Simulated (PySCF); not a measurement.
Cost of excited-state runs on `CC#[N]->[Mn+3](<-[N]#CC)(<-[N]#CC)(<-[N]#CC)(<-[N]#CC)<-[N]#CC`, [C12H18MnN6]3+, quintet, charge +3

Bonds: Mn1-N2, Mn1-N8, Mn1-N14, Mn1-N20, Mn1-N26, Mn1-N32, N2-C3, C3-C4, N8-C9, C9-C10, N14-C15, C15-C16, N20-C21, C21-C22, N26-C27, C27-C28, N32-C33, C33-C34. C4 carries H5, H6, H7; C10 carries H11, H12, H13; C16 carries H17, H18, H19; C22 carries H23, H24, H25; C28 carries H29, H30, H31; C34 carries H35, H36, H37.

Total charge +3.

PySCF with density fitting, on 4 threads of an Arm Neoverse V1, shared host. Command: `OMP_NUM_THREADS=4 python excited_run.py task.json out`

(1) How long does this run take, and how much memory?
- open-shell absorption, B3LYP/def2-SVP (def2-TZVP on Mn); 15 states; Tamm-Dancoff; IEF-PCM water

## Answers

(1) 
| run | level | basis functions | wall time | peak memory (GiB) |
| --- | --- | --- | --- | --- |
| open-shell absorption | B3LYP/def2-SVP (def2-TZVP on Mn) | 387 | 19 min | 4.1 |

Times from a shared host are rough.
